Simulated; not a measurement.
Reactions of `CB(Cl)N([SiH3])[SiH3]`.

Calculated with an electronic-structure code (gas phase, PBE0-D4/def2-TZVP geometries, no zero-point term in ΔE). CBS: MP2 limit from def2 TZ/QZ plus the TZ coupled-cluster correction, frozen cores. This one scheme is used for every species, atoms too. No spin–orbit coupling; open shells (•) take unrestricted orbitals. Spin–orbit coupling would lower the free atoms: a little for B, C, Cl, Si. Bonds to Br are less sure, by a few kJ/mol each and by 10 to 20 or more in all where they break to atoms, as the def2 sets lack core-valence functions. Scalar relativity is left out up to krypton. One conformer a species, not always the lowest. Close contacts that the SMILES don't draw, and that count in the energies: Br···Al 2.84 Å in `[NH2][AlH][CH2]Br`.

```tsv
reaction	CCSD/CBS(def2) (eV)
`CB(Cl)N([SiH3])[SiH3]` + H₂ → `CBN([SiH3])[SiH3]` + HCl	0.74
`CB(Cl)N([SiH3])[SiH3]` + `[NH2][AlH][CH2]Br` → `CB(Cl)CBr` + `[NH2][AlH][N]([SiH3])[SiH3]`	-0.01
`CB(Cl)N([SiH3])[SiH3]` + `CCOBO` → `CCOB(C)Cl` + `OBN([SiH3])[SiH3]`	-0.09
`CB(Cl)N([SiH3])[SiH3]` + `FBBr` → `CB(Cl)Br` + `FBN([SiH3])[SiH3]`	-0.09
`CB(Cl)N([SiH3])[SiH3]` + `N=C=O` → `CB(Cl)N=C=O` + `[SiH3]N[SiH3]`	0.03
`CB(Cl)N([SiH3])[SiH3]` + `O[SiH3]` → `CB(Cl)O[SiH3]` + `[SiH3]N[SiH3]`	-0.34
`CB(Cl)N([SiH3])[SiH3]` + `CBNC` → `CNB(C)Cl` + `CBN([SiH3])[SiH3]`	0.03
`CB(Cl)N([SiH3])[SiH3]` + `N[SiH3]` → `CB([SiH3])Cl` + `NN([SiH3])[SiH3]`	3.73
`CB(Cl)N([SiH3])[SiH3]` + HCl → `CB(Cl)Cl` + `[SiH3]N[SiH3]`	0.24
`CB(Cl)N([SiH3])[SiH3]` → B• + C• + Cl• + 9 H• + N• + 2 Si•	54.05
```

Problem. Give the CCSD(T)/CBS values in the same order. (Estimate.)

Solution. The calculation gave: 0.80, 0.01, -0.07, -0.07, 0.08, -0.30, 0.05, 3.73, 0.27, 54.71 eV.

Largest T1 diagnostic: 0.018, for `N=C=O`.

Wall times of runs on species here (2 to 15 atoms): PBE0-D4/def2-TZVP relaxation (24 runs), 0.15 s to 4.2 min each on 2 to 4 threads, plus one NVIDIA H100 GPU for 3 of the runs; PBE0-D4/def2-TZVP vibrational analysis (20 runs), 0.15 s to 7.9 min each on 2 to 4 threads, plus one NVIDIA H100 GPU for 2 of the runs. They ran on various AMD EPYC, Arm Neoverse and Intel Xeon processors (where recorded). Some hosts and some GPUs were shared with other jobs. The program was a development build.
